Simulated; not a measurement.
Reaction (substitution at a C–C bond): `CCCC#CCCCC` + HBr → `CCCCBr` + `C#CCCC`

Computed with an electronic-structure code on PBE0-D4/def2-TZVP structures; ΔE is electronic, products minus reactants. CCSD(T)/CBS is the MP2 limit (def2-TZVPP, def2-QZVPP) plus CCSD(T) − MP2 in def2-TZVPP, frozen cores. DFT in def2-TZVPP. For Br outer-core shells are correlated without core-valence functions, which leaves a few kJ/mol of doubt a bond. Scalar relativity is left out up to krypton. Each species was taken in one conformer, which may not be the lowest.

```tsv
level	ΔE (kcal/mol)
BLYP-D4	6.4
PBE0-D4	8.1
r2SCANh-D4	7.5
r2SCAN0	7.1
BHLYP	6.3
SCS-MP2/def2-TZVPP	6.5
SCS-MP2/def2-QZVPP	6.3
CCSD/CBS(def2)	6.3
```

(1) What does CCSD(T)/CBS give? (An estimate is asked.)

Largest T1 diagnostic among the species: 0.010.

## Answers

(1) The calculation gave: +6.3 kcal/mol. The listed levels differ from it by 0.1, 1.8, 1.2, 0.8, 0.0, 0.2, 0.0, 0.0 kcal/mol.

At CCSD(T), def2-SVP lies +5.0 kcal/mol from the extrapolated value and def2-TZVPP +0.5 kcal/mol. In def2-TZVPP, CCSD(T) changes the Hartree–Fock value by +1.2 kcal/mol (the triples alone add −0.0 kcal/mol) and MP2 changes it by +1.7 kcal/mol.

CCSD(T)/CBS has its own doubt, a few kJ/mol and more with outer-core shells, so smaller differences from it don't rank the levels.

Wall-clock times of runs on species here: PBE0-D4/def2-TZVP vibrational analysis (3 runs), 3.5 s to 2.6 min each. They ran on 2 to 4 threads of AMD EPYC 7R13 or Arm Neoverse V1, plus one NVIDIA H100 GPU for one of the runs. Shared hosts and GPUs; development build.
